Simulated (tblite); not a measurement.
Give a GFN2-xTB geometry of `C[SiH2][C@H]([O])[SiH3]` [radical]. (Doublet state.)

```
atom  x, y, z in Å
C1    -2.3500    0.4251    0.0447
Si2   -0.5359    0.8574    0.3810
C3     0.4548   -0.7939   -0.0056
O4     0.0116   -1.6977    0.8134
Si5    2.3321   -0.4896    0.4079
H6    -2.5162    0.1907   -1.0041
H7    -3.0128    1.2441    0.3100
H8    -2.6406   -0.4468    0.6251
H9    -0.0473    1.8986   -0.5334
H10   -0.3029    1.1913    1.7842
H11    0.3307   -1.0514   -1.0820
H12    2.8343    0.5353   -0.5115
H13    3.0022   -1.7677    0.1747
H14    2.4392   -0.0959    1.8076
```

Orientation and origin are arbitrary. Atoms count from 1 in this order. The C–Si distances run from 1.895 Å (C1–Si2, drawn single) to 1.964 Å (Si2–C3, drawn single), a spread of 0.069 Å. Si2 (silicon bonded to 2 C and 2 H) is distorted tetrahedral (angles from 104.8° to 112.5°). Si5 (silicon bonded to C and 3 H) is distorted tetrahedral (angles from 105.8° to 112.8°).

Bonds between heavy atoms (Å): C1–Si2 1.895, Si2–C3 1.964, C3–O4 1.298, C3–Si5 1.946.

The geometry is computed with GFN2-xTB (gas phase). This method treats the open shell by occupation alone, without spin polarisation.

Point group: C1 (no symmetry element, even within 0.4 Å). Its GFN2-xTB frequencies are all real (lowest 56 cm⁻¹). Torsions: C1–Si2–C3–O4 -61°.

One conformer stands for the species.

Wall-clock times with 14 atoms in the input: GFN2-xTB harmonic vibrations run, 1.2 s; GFN2-xTB geometry optimisation, 1.3 s. They ran on one thread of Intel Xeon at 2.5 GHz. The times give a sense of scale, and aren't a controlled comparison. The hosts were shared, so the times are rough.
